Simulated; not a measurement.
Gas-phase electronic energies from the program, PBE0-D4/def2-TZVP geometries. CCSD(T)/CBS is the MP2 limit (def2-TZVPP, def2-QZVPP) plus CCSD(T) − MP2 in def2-TZVPP, frozen cores. This one scheme is used for every species. Functionals use def2-TZVPP. def2 core potentials past Kr. For In outer-core shells are correlated without core-valence functions, which leaves a few kJ/mol of doubt a bond. One conformer a species, not always the lowest.

`[CH3][In]([SH])[SiH2]O` → `O[SiH]` + `[CH3][InH][SH]`  (silylene formation by 1,1-elimination)

`[CH3][In]([SH])[SiH2]O`:

Z-matrix (Å, degrees):
```
C
In 1 2.147
H 1 1.089 2 111.8
H 1 1.091 2 109.0 3 120.9
H 1 1.091 2 109.1 3 -120.9
S 2 2.421 1 113.4 3 179.1
Si 2 2.576 1 138.9 3 0.6
H 6 1.343 2 95.5 1 -2.7
O 7 1.653 2 110.7 1 -167.9
H 7 1.494 2 109.3 1 69.1
H 7 1.486 2 112.5 1 -49.8
H 9 0.958 7 117.7 2 -38.4
```

`O[SiH]`:

```xyz
4

O    -0.065    0.754   -0.178
Si   -0.185   -0.785    0.426
H    -0.683    1.378    0.211
H     0.933   -1.346   -0.459
```

`[CH3][InH][SH]`:

Cartesian coordinates in Å:
```
C -1.081 -0.670 0.127
In 0.247 1.011 0.162
S 2.517 0.599 -0.494
H -1.750 -0.586 -0.732
H -0.518 -1.599 0.045
H -1.689 -0.694 1.032
H -0.047 2.649 0.582
H 2.323 -0.710 -0.722
```

(1) Is it downhill or uphill in electronic energy at CCSD(T)/CBS, and by how much? (Estimate.)

(2) What do these levels give: r2SCAN-D4, PBE0-D4, ωB97X-V, ωB97M-V, B2PLYP, r2SCAN, PBE0, HF/def2-TZVPP, CCSD/def2-TZVPP, CCSD(T)/def2-TZVPP, MP2/def2-QZVPP, SCS-MP2/def2-QZVPP? (An estimate is asked.)

Largest T1 diagnostic among the species: 0.016.

Answers

(1) Computed: Uphill: ΔE = +207.7 kJ/mol.

(2) The program gave: r2SCAN-D4 223.2, PBE0-D4 219.9, ωB97X-V 211.0, ωB97M-V 195.2, B2PLYP 198.5, r2SCAN 220.7, PBE0 212.0, HF/def2-TZVPP 187.8, CCSD/def2-TZVPP 196.4, CCSD(T)/def2-TZVPP 198.9, MP2/def2-QZVPP 221.6, SCS-MP2/def2-QZVPP 209.5 kJ/mol.

The D4 term adds +13.8 kJ/mol with B3LYP and +7.9 kJ/mol with PBE0; it sums over pairs of atoms, weighted by their polarisabilities, and B3LYP, whose exchange is more repulsive, gets the larger term. In def2-TZVPP, CCSD(T) changes the Hartree–Fock value by +11.1 kJ/mol (the triples alone add +2.4 kJ/mol) and MP2 changes it by +29.0 kJ/mol.

B3LYP here is the variant with VWN-RPA as its local correlation; programs differ in this.

Wall-clock times of runs on species here (4 to 12 atoms): PBE0-D4/def2-TZVPP single point (3 runs), 0.3 to 3.3 s each on 2 to 4 threads, plus one NVIDIA H100 GPU for one of the runs; B97M-V/def2-TZVPP single point (2 runs), 1.1 to 8 s each on 2 to 4 threads; CCSD(T)/def2-QZVPP single point, 8.5 s on 4 threads; PBE0-D4/def2-TZVP vibrational analysis (2 runs), 6 to 99 s each on 2 to 4 threads. They ran on AMD EPYC 7R13 or Arm Neoverse V2 (where recorded). Some hosts and some GPUs were shared with other jobs. The program was a development build.
